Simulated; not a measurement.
Consider the cleavage of the B–Si bond: `CB(F)[SiH2]F` + `[NH2][AlH2]` → `CB(F)[NH][AlH2]` + `F[SiH3]`.

Computed with an electronic-structure code on PBE0-D4/def2-TZVP structures; ΔE is electronic, products minus reactants. CBS: MP2 limit from def2 TZ/QZ plus the TZ coupled-cluster correction, frozen cores. This one scheme is used for every species. Functionals use def2-TZVPP. One conformer a species, not always the lowest. Close contacts that the SMILES don't draw, and that count in the energies: Al···F 2.01 Å in `CB(F)[NH][AlH2]`.

```tsv
species	PBE energy (Eh)
`CB(F)[SiH2]F`	-554.93198
`[NH2][AlH2]`	-299.42592
`CB(F)[NH][AlH2]`	-463.42242
`F[SiH3]`	-390.98586
```

Problem. Work out ΔE.

Solution. ΔE = (-463.42242) + (-390.98586) − (-554.93198) − (-299.42592) = -0.05038 Eh = -132.3 kJ/mol. CCSD(T)/CBS gives -152.8 kJ/mol.

Largest T1 diagnostic among the species: 0.013.

From PBE to PBE0 (25 % exact exchange), in def2-TZVPP and without D4, ΔE moves by −9.1 kJ/mol.

Wall-clock times of runs on species here: PBE0-D4/def2-TZVP vibrational analysis (3 runs), 7.5 s to 1.7 min each. They ran on 2 to 4 threads of Arm Neoverse V2 (where recorded). Some shared hosts; development build.
